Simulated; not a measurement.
Reactions of `[CH3][Al]([SH])[Br]`.

Computed with an electronic-structure code on PBE0-D4/def2-TZVP structures; ΔE is electronic, products minus reactants. CBS: MP2 limit from def2 TZ/QZ plus the TZ coupled-cluster correction, frozen cores. This one scheme is used for every species. Double bonds are as drawn, so ΔE can hold a change between cis and trans. DFT in def2-TZVPP. def2 core potentials past Kr. For Br, Ge, Hf, Zr outer-core shells are correlated without core-valence functions, which leaves a few kJ/mol of doubt a bond. Scalar relativity is left out up to krypton. One conformer a species, not always the lowest. Close contacts that the SMILES don't draw, and that count in the energies: H···Hf 2.70 Å in `C[S][Hf]([F])([F])[F]`.

```
                                                                                             reaction  PBE0-D4 (kJ/mol)  ωB97M-V (kJ/mol)  CCSD(T)/CBS(def2) (kJ/mol)
                            `[CH3][Al]([SH])[Br]` + `CC(C)=CN` → `[CH3][Al]([NH2])[SH]` + `CC(C)=CBr`                80                73                          69
`[CH3][Al]([SH])[Br]` + `[F][Zr]([Cl])([Cl])[Cl]` → `[CH3][Al]([Cl])[Br]` + `[F][Zr]([SH])([Cl])[Cl]`                20                20                          19
                     `[CH3][Al]([SH])[Br]` + `N[CH2][GeH3]` → `[CH3][Al]([NH2])[Br]` + `S[CH2][GeH3]`                -8               -15                         -16
                               `[CH3][Al]([SH])[Br]` + `F/C=C\S` → `[CH3][Al]([SH])[SH]` + `F/C=C/Br`                76                76                          76
                                    `[CH3][Al]([SH])[Br]` + propane → `C[CH](C)[Al]([CH3])[Br]` + H₂S               138               134                         137
          `[CH3][Al]([SH])[Br]` + `[F][Hf]([F])([F])[SH]` → `C[S][Hf]([F])([F])[F]` + `[SH][AlH][Br]`                66                68                          66
                                     `[CH3][Al]([SH])[Br]` + `O/C=C\F` → `CO/C=C/F` + `[SH][AlH][Br]`               103               102                         105
```

Largest T1 diagnostic: 0.017, for `[F][Zr]([SH])([Cl])[Cl]`.

Wall times of runs on species here (3 to 16 atoms): PBE0-D4/def2-TZVPP single point (21 runs), 0.25 to 7.5 s each on 2 to 4 threads, plus one NVIDIA H100 GPU for one of the runs; PBE0-D4/def2-TZVP vibrational analysis (17 runs), 2.9 s to 7.5 min each on 2 to 4 threads, plus one NVIDIA H100 GPU for one of the runs. They ran on various AMD EPYC, Arm Neoverse and Intel Xeon processors (where recorded). Some hosts and some GPUs were shared, and the program was a development build.
